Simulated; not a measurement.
Coherent X-ray form factor from a spherical all-electron density. Method: Dirac Kohn-Sham, HCTH/407, spin-unpolarised, spherical densities, finite nucleus; Fermi nuclear charge, rms radius of each element as measured or else 0.836 A^(1/3) + 0.57 fm; computed with a radial shooting solver on a logarithmic mesh with Libxc functionals.

| sin(theta)/lambda (1/angstrom) | f0 (electrons) |
|---|---|
| 0.05 | 83.193 |
| 0.1 | 80.932 |
| 0.15 | 77.628 |
| 0.2 | 73.774 |
| 0.25 | 69.785 |
| 0.3 | 65.927 |
| 0.4 | 58.988 |
| 0.5 | 53.064 |
| 0.6 | 47.951 |
| 0.8 | 39.697 |
| 1 | 33.445 |
| 1.25 | 27.348 |
| 1.5 | 22.602 |
| 2 | 16.653 |

The species is in the configuration that NIST lists as its ground one. Which atom or ion scatters so?

Answer. The radium ion Ra4+, [Hg] 6p4. Extrapolating in s^2 from the first two rows gives f0(0) = 83.9, near the electron count 84; among species with that count, the fall with angle is slower the higher Z, and the table is that of Z = 88; from so few rows the species is fixed only to a neighbour or two.

Timing: the calculation behind this took 0.24 s of wall time on one thread (processor not recorded).
